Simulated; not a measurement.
Start from `CB(C)C=O` and change one atom or group to get `CB(C)[SiH2]F`.

PBE0-D4/def2-TZVP geometries, multiplicity 1. Each molecule was computed in one conformer, which needn't be the lowest.

```csv
property,`CB(C)C=O`
size of the dipole moment (ωB97M-V/def2-TZVPP) / D,2.85
HOMO energy (PBE0/def2-TZVPP) / eV,-6.76
zero-point energy (PBE0-D4/def2-TZVP) / kJ/mol,248.0
LUMO energy (PBE/def2-TZVPP) / eV,-2.12
HOMO–LUMO gap (ωB97M-V/def2-TZVPP) / eV,10.17
HOMO energy (ωB97M-V/def2-TZVPP) / eV,-9.15
```

(1) What does the change do to each property? (Best estimate.)

Results:

(1) The program gave:
```csv
property,`CB(C)[SiH2]F`,shift
size of the dipole moment (ωB97M-V/def2-TZVPP) / D,2.18,-0.67
HOMO energy (PBE0/def2-TZVPP) / eV,-7.66,-0.90
zero-point energy (PBE0-D4/def2-TZVP) / kJ/mol,252.5,4.5
LUMO energy (PBE/def2-TZVPP) / eV,-2.45,-0.33
HOMO–LUMO gap (ωB97M-V/def2-TZVPP) / eV,10.30,0.13
HOMO energy (ωB97M-V/def2-TZVPP) / eV,-9.82,-0.67
```

With PBE0 the HOMO falls by 0.90 eV and the LUMO falls by 0.46 eV, so the gap widens by about 0.44 eV. PBE moves the HOMO by -1.18 eV and ωB97M-V by -0.67 eV. The zero-point energy changes by 4.5 kJ/mol with +3 modes. Dipoles are sizes alone; their direction can turn.

Wall times of runs on species here (12 to 13 atoms): PBE0-D4/def2-TZVPP single point (2 runs), 2.5 to 8 s each; PBE0-D4/def2-TZVP vibrational analysis (2 runs), 2.1 to 4.7 min each. They ran on 4 threads of Intel Xeon Platinum 8488C or Intel Xeon at 2.5 GHz. The hosts were shared with other jobs. The program was a development build.
